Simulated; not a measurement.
Reactions of F2GaH3OSi (`[F][Ga]([F])[O][SiH3]`).

Calculated with an electronic-structure code (gas phase, PBE0-D4/def2-TZVP geometries, no zero-point term in ΔE). CBS: MP2 limit from def2 TZ/QZ plus the TZ coupled-cluster correction, frozen cores. This one scheme is used for every species. Functionals use def2-TZVPP. For Ga, Se outer-core shells are correlated without core-valence functions, which leaves a few kJ/mol of doubt a bond. Scalar relativity is left out up to krypton. One conformer a species, not always the lowest.

```json
{"reaction": "`[F][Ga]([F])[O][SiH3]` + `BN[SiH2]Cl` → `BN([SiH3])[SiH2]Cl` + `[OH][Ga]([F])[F]`", "CCSD(T)/CBS(def2) (kcal/mol)": "13.0"}
{"reaction": "`[F][Ga]([F])[O][SiH3]` → `[OH][Ga]([F])[F]` + `[SiH2]`", "CCSD(T)/CBS(def2) (kcal/mol)": "?"}
{"reaction": "`[F][Ga]([F])[O][SiH3]` + `CSCN` → `[NH2][Ga]([F])[O][SiH3]` + `CSCF`", "CCSD(T)/CBS(def2) (kcal/mol)": "9.3"}
{"reaction": "`[F][Ga]([F])[O][SiH3]` + `[CH3][AlH][BH]O` → `[CH3][Al]([SiH3])[BH]O` + `[OH][Ga]([F])[F]`", "CCSD(T)/CBS(def2) (kcal/mol)": "20.1"}
{"reaction": "`[F][Ga]([F])[O][SiH3]` + `C#N` → `N#[C][Ga]([F])[F]` + `O[SiH3]`", "CCSD(T)/CBS(def2) (kcal/mol)": "8.8"}
{"reaction": "`[F][Ga]([F])[O][SiH3]` + `[CH3][AlH][C]#N` → `N#[C][Ga]([F])[F]` + `[CH3][AlH][O][SiH3]`", "CCSD(T)/CBS(def2) (kcal/mol)": "-12.6"}
{"reaction": "`[F][Ga]([F])[O][SiH3]` + `C[SeH]` → `[F][Ga]([F])[SeH]` + `CO[SiH3]`", "CCSD(T)/CBS(def2) (kcal/mol)": "?"}
{"reaction": "`[F][Ga]([F])[O][SiH3]` + H₂O → `[OH][Ga]([F])[F]` + `O[SiH3]`", "CCSD(T)/CBS(def2) (kcal/mol)": "3.5"}
{"reaction": "`[F][Ga]([F])[O][SiH3]` + SiH₄ → `[F][Ga]([F])[SiH3]` + `O[SiH3]`", "CCSD(T)/CBS(def2) (kcal/mol)": "5.4"}
{"reaction": "`[F][Ga]([F])[O][SiH3]` + `C[NH][AlH2]` → `[AlH2][NH][SiH3]` + `C[O][Ga]([F])[F]`", "CCSD(T)/CBS(def2) (kcal/mol)": "?"}
```

**Question.** Fill in the missing values. (Best estimate.)

**Answer.** The program gave: `[F][Ga]([F])[O][SiH3]` → `[OH][Ga]([F])[F]` + `[SiH2]`: +79.3 kcal/mol; `[F][Ga]([F])[O][SiH3]` + `C[SeH]` → `[F][Ga]([F])[SeH]` + `CO[SiH3]`: +1.4 kcal/mol; `[F][Ga]([F])[O][SiH3]` + `C[NH][AlH2]` → `[AlH2][NH][SiH3]` + `C[O][Ga]([F])[F]`: +14.9 kcal/mol.

Largest T1 diagnostic: 0.015, for `N#[C][Ga]([F])[F]`.

Wall times of runs on species here (3 to 13 atoms): PBE0-D4/def2-TZVPP single point (24 runs), 0.2 to 7 s each on 2 to 4 threads; PBE0-D4/def2-TZVP relaxation (24 runs), 0.8 s to 4.4 min each on 2 to 4 threads, plus one NVIDIA H100 GPU for one of the runs; CCSD(T)/def2-TZVPP single point (24 runs), 0.3 s to 7.8 min each on 2 to 4 threads, plus one NVIDIA H100 GPU for 4 of the runs; PBE0-D4/def2-TZVP vibrational analysis (24 runs), 0.8 s to 5.2 min each on 2 to 4 threads, plus one NVIDIA H100 GPU for one of the runs. They ran on various AMD EPYC, Arm Neoverse and Intel Xeon processors (where recorded). Some hosts and some GPUs were shared, so the times are rough. The program was a development build.
